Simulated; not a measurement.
Isomers of C4H6Si, relaxed with PBE0-D4/def2-TZVP; electronic energies, one conformer each and not always the lowest. Functionals use def2-TZVPP; CBS adds triple-zeta CCSD(T) − MP2 to the MP2 limit of def2-TZVPP and def2-QZVPP.

Problem. Order them by energy at frozen-core CCSD(T)/CBS, lowest first. (An estimate is asked.)
A. `C=C1C=C[SiH2]1`
B. `C=CC1=C[SiH2]1`
C. `C#CC(=C)[SiH3]`
D. `C=C1[SiH2]C1=C`

Solution. A (0.0 kcal/mol), B (16.2 kcal/mol), C (17.5 kcal/mol), D (28.2 kcal/mol).

Problem. How do MP2/CBS(def2), B3LYP, PBE-D4, ωB97M-V place them (kcal/mol, against `C=C1C=C[SiH2]1`)? (Best estimate.)

Solution. The program gave:
```tsv
isomer	MP2/CBS(def2)	B3LYP	PBE-D4	ωB97M-V
`C=CC1=C[SiH2]1`	15.9	14.8	15.2	15.6
`C#CC(=C)[SiH3]`	16.9	15.7	20.8	18.8
`C=C1[SiH2]C1=C`	28.9	25.0	23.9	28.1
```

B3LYP here is the variant with VWN-RPA as its local correlation; programs differ in this.

Wall time of a run on species here: PBE0-D4/def2-TZVP vibrational analysis, 2.6 min. It ran on 4 threads of Arm Neoverse V1. Shared host; development build.
